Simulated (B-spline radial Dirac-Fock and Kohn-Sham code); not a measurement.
## Elastic scattering of 133 keV electrons by the Th atom

Level of theory: relativistic (Dirac) partial waves in the static field of the Dirac-Fock atom with Furness-McCarthy exchange, without polarisation or absorption potentials; an atomic code on a B-spline grid.

```tsv
θ (°)	dσ/dΩ (a₀²/sr)	Sherman function
5	2.26	0.000
10	0.231	0.001
15	0.0563	0.004
20	0.0202	0.010
25	0.00918	0.019
30	0.00485	0.029
35	0.00285	0.037
40	0.00183	0.039
45	0.00126	0.033
50	0.000919	0.018
55	0.000698	-0.006
60	0.000549	-0.037
65	0.000443	-0.075
70	0.000365	-0.118
75	0.000306	-0.165
80	0.000261	-0.213
85	0.000225	-0.262
90	0.000196	-0.310
95	0.000172	-0.355
100	0.000153	-0.397
105	0.000137	-0.433
110	0.000124	-0.464
115	0.000113	-0.487
120	0.000103	-0.502
125	9.55e-05	-0.508
130	8.89e-05	-0.504
135	8.33e-05	-0.491
140	7.87e-05	-0.467
145	7.48e-05	-0.434
150	7.16e-05	-0.391
155	6.90e-05	-0.340
160	6.70e-05	-0.282
165	6.54e-05	-0.217
170	6.44e-05	-0.148
175	6.37e-05	-0.075
```

The total elastic cross section is 0.983 a₀², the first transport cross section 0.00426 a₀² and the second, weighted with (3/2) sin²θ, 0.00933 a₀². The mean deflection is ⟨1 − cos θ⟩ = 0.00433, and 0.071 % of the collisions scatter beyond 90°.

Phase shifts modulo π (rad) for κ = −1 to −5: 1.293, 0.085, -0.491, -0.859, -1.125.

Values without a named source are computed, but for edge energies of neutral atoms, which are taken from tables.
